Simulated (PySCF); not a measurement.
An unknown is described by computed data only.

Elements present: C, H and N. Monoisotopic mass: 89.0265 u.

| Quantity | Value |
| --- | --- |
| Rotational structure | rotational constants A, B, C: 157.736, 0.775, 0.775 GHz [PBE0-D3(BJ)/def2-SVP] |
| 1H NMR | chemical shifts (computed TMS as zero) by class: 2.11 (3 H) ppm [GIAO PBE0/pcSseg-1] |
| NMR, other nuclei | isotropic shieldings of nuclei other than C and H, by class: -42 (1 N) ppm [GIAO PBE0/pcSseg-1] |
| UV, first state | lowest singlet excitation: 3.94 eV (315 nm, f = 0.000) [TDDFT wB97X-D/def2-SVPD] |
| Triplet | lowest triplet excitation (Tamm–Dancoff): 3.23 eV [TDA wB97X-D/def2-SVPD] |
| Valence photoelectron | vertical ionisation energy: 9.75 eV [ΔSCF wB97X-D/def2-SVPD] |
| Polarisability | 92.4 au [wB97X-D/def2-SVPD] |
| Dipole | 6.50 D [wB97X-D/def2-SVPD] |
| Couplings | largest of the computed one-bond spin–spin couplings (means over like bonds): 13C–13C +243.2, 13C–13C +218.0, 13C–13C +183.3, 13C–13C +179.0, 13C–1H +140.8 (×3), 13C–13C +77.1, 15N–13C -22.2 Hz [B3LYP/pcJ-1, spin–dipole term left out for some pairs] |
| 13C NMR | chemical shifts (computed TMS as zero) by class: 112.3 (1 C), 83.2 (1 C), 70.9 (1 C), 69.6 (1 C), 53.5 (1 C), 5.2 (1 C) ppm [GIAO PBE0/pcSseg-1] |

Electronic properties: PySCF, gas phase, density fitting. Levels stand in brackets. Isolated species at its PBE0-D3(BJ)/def2-SVP geometry, gas phase. Each NMR value is the plain mean over a class of atoms that symmetry, rotation or inversion makes alike.

Question: Which formula fits the mass and the elements?

Answer: C6H3N (calculated 89.0265). No other formula that holds each of these elements comes within 0.0003 u with a fitting electron parity and a possible valence count.

Question: Give a SMILES that accounts for the data.

Answer: Numbering: `[CH3:1][C:2]#[C:3][C:4]#[C:5][C:6]#[N:7]`. Its formula, C6H3N, gives 6 degrees of unsaturation: 0 rings and 6 π bonds in the structure found. 6 carbons fall into 6 classes; from least to most shielded: nitrile carbon [C6] (112.3 ppm), alkyne carbon [C2] (83.2 ppm), alkyne carbon [C3] (70.9 ppm), alkyne carbon [C4] (69.6 ppm), alkyne carbon [C5] (53.5 ppm), propargylic carbon [C1] (5.2 ppm). All hydrogens form one class (2.11 ppm): methyl hydrogen. The other shieldings belong to: -42 ppm, nitrile nitrogen [N7]. The couplings run between: +243.2 Hz, alkyne carbon [C4] and alkyne carbon [C5]; +218.0 Hz, alkyne carbon [C2] and alkyne carbon [C3]; +183.3 Hz, alkyne carbon [C3] and alkyne carbon [C4]; +179.0 Hz, alkyne carbon [C5] and nitrile carbon [C6]; +140.8 Hz, propargylic carbon [C1] and its hydrogen (with 2 like pairs); +77.1 Hz, propargylic carbon [C1] and alkyne carbon [C2]; -22.2 Hz, nitrile nitrogen [N7] and nitrile carbon [C6]. The optimised geometry has point group C3v and is a prolate symmetric top. Structure: methylcyanodiacetylene (`CC#CC#CC#N`). Computed isomers that give other values at the same levels: `C#CCC#CC#N` (rotational constant A: 11.664 GHz; this holds for the one conformer computed); `C=C=CC#CC#N` (rotational constant A: 15.404 GHz; this holds for the one conformer computed). The assignments are read from this structure; whether some other isomer fits the data as well wasn't checked.

Wall time of the runs with 10 atoms in the input: PBE0/pcSseg-1 NMR shielding, 6.9 s; B3LYP/pcJ-1 indirect spin-spin coupling, 15 s; PBE0-D3(BJ)/def2-SVP geometry optimisation (3 runs), 8.6 to 30 s each; TDDFT wB97X-D/def2-SVPD, 32 s. They ran on one thread of Arm Neoverse V2 (where recorded). Each time covers all that its run computed. Some hosts were shared with other jobs.
